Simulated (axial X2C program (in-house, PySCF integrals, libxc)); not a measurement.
Working with the constants of MoAt

A bond curve at the PBE0 level, 2c in a model world with the speed of light multiplied by 2, was computed with an in-house all-electron X2C program for linear molecules (integrals from PySCF) (basis At dyall-v2z [9s11p9d5f], Mo dyall-v2z [9s9p7d2f] (cores contracted in-house)) for the state Ω = 5/2 (⟨Sz⟩ = 2.50, ⟨Lz⟩ = 0.00 at PBE0). Its fit gives Re = 2.7903 Å, ωe = 174.5 cm⁻¹, ωexe = 0.375 cm⁻¹ and αe = 9.430e-05 cm⁻¹; the masses are 209.9871 and 97.9054 u. Two-component means X2C with spin–orbit coupling and atomic mean-field Coulomb and Gaunt terms.

Question: Find the reduced mass, Be and the force constant.

Answer: From the PBE0 values: μ = 66.7729 u. Be = 16.8576/(μ Re²) = 0.03243 cm⁻¹. k = 5.8918×10⁻⁷ μ ωe² = 1.2 mdyn/Å.

Question: Estimate the centrifugal constant by the Kratzer relation.

Answer: D = 4Be³/ωe² = 4.48e-09 cm⁻¹.

Question: Estimate De from a Morse curve and compare with the computed well depth of 2.459 eV to At + Mo.

Answer: De(Morse) = ωe²/(4ωexe) = 2.517 eV against 2.459 eV computed, a ratio of 1.02. For De the Morse form works well here.

Question: Where do the fundamental and the first overtone lie?

Answer: ν(1←0) = ωe − 2ωexe = 173.8 cm⁻¹; ν(2←0) = 2ωe − 6ωexe = 346.8 cm⁻¹.

Question: A Morse curve ties αe to the other constants (Pekeris). How well does that hold?

Answer: αe(Morse) = 6Be²/ωe × (√(ωexe/Be) − 1) = 8.679e-05 cm⁻¹; the PBE0 curve gives 9.430e-05 cm⁻¹, a ratio of 0.92.

Occupations by symmetry block were frozen at the best pattern of an incomplete PBE0 search. De is counted from the lowest determinant-based energies of the atoms at the same level, without counterpoise correction. Density functionals use the spin component along the axis (collinear). Without a current term, density functionals place determinants with orbital angular momentum somewhat too high. With several unpaired electrons one determinant need not be a pure state. This is the top spin component of a Σ state; components of lower Ω are not single determinants and can lie lower.

The calculation behind this (2 atoms in its input) needed 29 s on one thread of Arm Neoverse N1. The host was shared with other jobs.
